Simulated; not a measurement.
Here is a job for the program.
Input:
```yaml
crystal:
  periodic: [false, false, false]
  atoms:
    - {symbol: Cl, position_ang: [2.49847408, -0.10345395, -0.02546910]}
    - {symbol: B, position_ang: [0.96574237, -0.36792660, -0.02108770]}
    - {symbol: B, position_ang: [-0.64549359, -0.30433388, -0.00477006]}
    - {symbol: Cl, position_ang: [-0.54010773, 1.47254949, 0.05522401]}
    - {symbol: Cl, position_ang: [-2.05255717, -1.17137187, -0.02214968]}
basis:
  gaussian:
    orbitals: STO-3G
total_charge: 1
magnetization: {spin_polarized: false}
correlation: {method: ccsd_t, electrons: outside_noble_gas}
accuracy: high
```

**Question.** What does this run give for the MP2 correlation energy, T1 diagnostic, coupled-cluster correlation energy (without the perturbative part), number of basis functions, total energy?

**Answer.** 
```json
{
 "MP2 correlation energy": "-0.1165 Eh",
 "T1 diagnostic": "0.019",
 "coupled-cluster correlation energy (without the perturbative part)": "-0.1338 Eh",
 "number_of_basis_functions": "37",
 "total_energy": "-1412.4012 Eh"
}
```
